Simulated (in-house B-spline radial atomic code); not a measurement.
Po⁴⁺. Computed with a B-spline radial atomic code. Model: all-electron spherical atom, spin shells full or empty, radial basis limit, no spin-orbit coupling, Breit or QED, empty-state partial waves extrapolated as (l+1/2)^-4, RPA, G0W0 and static COHSEX of the highest shell as one setting changes (uncorrelated shells keep exact exchange).

Without the two-electron picture change, core correlation of heavy ions comes too large.

Given: element Po; charge 4; filled core Xe; hamiltonian one-electron scalar X2C; mean-field start Hartree-Fock; highest l of empty states 9; nuclear rms radius 5.5628 fm; highest mean-field shell 6s.

Shell: 4f 7 7, 5d 5 5, 6s 1 1 (electrons up and down).

```
natural log step of frequency grid  RPA correlation energy (hartree)  G0W0 level (eV)  G0W0 minus most complete (meV)  RPA minus most complete (millihartree)  linearised minus solved G0W0 (meV)
                              0.25                           -6.8825          -59.143                               0                                       0                                 0.6
                               0.4                                 ?                ?                               ?                                       ?                                   ?
                               0.6                           -6.8825          -59.143                               0                                       0                                 0.6
                               0.9                                 ?                ?                               ?                                       ?                                   ?
                               1.3                           -6.8814          -59.142                             1.4                                     1.1                                 0.6
                               1.8                           -6.8826          -59.138                             4.8                                    -0.1                                 0.5
                               2.5                           -6.8812          -59.114                            29.6                                     1.3                                 0.4
                               3.5                           -6.8567          -59.092                            51.6                                    25.7                                 1.8
```

(1) What follows for natural log step of frequency grid = 0.4?

(2) What follows for natural log step of frequency grid = 0.9?

Answers

(1) RPA correlation energy -6.8825 hartree; G0W0 level -59.143 eV; G0W0 minus most complete 0 meV; RPA minus most complete 0 millihartree; linearised minus solved G0W0 0.6 meV.

(2) RPA correlation energy -6.8825 hartree; G0W0 level -59.143 eV; G0W0 minus most complete 0 meV; RPA minus most complete 0 millihartree; linearised minus solved G0W0 0.6 meV.

Run times: 8 timed runs behind this took 1.3 to 5.8 s of wall time each (median 2.1 s), on one thread of Arm Neoverse V2. The hosts were shared with other jobs, which can slow a run.
